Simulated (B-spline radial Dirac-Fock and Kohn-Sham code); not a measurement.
## Form factor and incoherent scattering function of Cf¹⁰⁺

System: Cf¹⁰⁺ in the configuration [Xe] 4f14 5d10 5f6 6s2 6p2.

The run's input, task.json:

```json
{"items": [{
  "Z": 98,
  "q": 10,
  "cfg": [[1, 0, 2], [2, 0, 2], [2, 1, 6], [3, 0, 2], [3, 1, 6], [3, 2, 10], [4, 0, 2], [4, 1, 6], [4, 2, 10], [4, 3, 14], [5, 0, 2], [5, 1, 6], [5, 2, 10], [5, 3, 6], [6, 0, 2], [6, 1, 2]],
  "A": 251,
  "rrms": 5.8435,
  "do": ["scatter"],
  "s": [0.0, 0.05, 0.1, 0.15, 0.2, 0.25, 0.3, 0.35, 0.4, 0.45, 0.5, 0.6, 0.7, 0.8, 0.9, 1.0, 1.1, 1.2, 1.4, 1.6, 1.8, 2.0, 2.5, 3.0, 3.5, 4.0, 5.0, 6.0],
  "pz": [0, 0.1, 0.14, 0.21, 0.3, 0.44, 0.63, 0.91, 1.3, 1.9, 2.7, 4.0, 5.7, 8.3, 12.0, 17.0, 25.0, 36.0, 52.0, 75.0, 110.0],
  "hv_scatter": [1000, 2000, 5000, 8047.8, 17479.3, 20000, 30000, 200000]
}]}
```

Run with: `python xray_run.py task.json out`

Model: Dirac-Fock densities. Program: a B-spline atomic structure program. f₀ is the Fourier transform of the spherical electron density, S the Waller-Hartree incoherent function, and s = sin θ/λ. The electron scattering factor follows from the Mott-Bethe formula f_e = 0.023934 Å⁻¹·(Z − f₀)/s².

```tsv
s (Å⁻¹)	f₀	S	f_e (Å)
0	88.000	0.000	–
0.05	87.487	0.505	100.651
0.1	85.993	1.918	28.738
0.15	83.650	3.973	15.265
0.2	80.647	6.354	10.383
0.25	77.201	8.799	7.965
0.3	73.523	11.153	6.509
0.35	69.794	13.360	5.511
0.4	66.150	15.430	4.764
0.45	62.683	17.399	4.174
0.5	59.444	19.299	3.691
0.6	53.705	22.962	2.945
0.7	48.883	26.451	2.399
0.8	44.817	29.735	1.989
0.9	41.341	32.813	1.674
1	38.320	35.699	1.428
1.1	35.646	38.389	1.233
1.2	33.235	40.859	1.076
1.4	28.985	45.101	0.843
1.6	25.326	48.556	0.679
1.8	22.212	51.508	0.560
2	19.655	54.160	0.469
2.5	15.446	59.992	0.316
3	13.164	64.851	0.226
3.5	11.483	68.657	0.169
4	9.908	71.535	0.132
5	7.254	75.549	0.087
6	5.672	78.313	0.061
```

f₀ starts at the number of electrons, 88, and has fallen to half at s ≈ 0.82 Å⁻¹. The sum of ⟨r²⟩ over the electrons is 28.08 bohr². For an ion f_e diverges as s goes to zero, because of the net charge.

Values without a named source are computed, but for edge energies of neutral atoms, which are taken from tables.
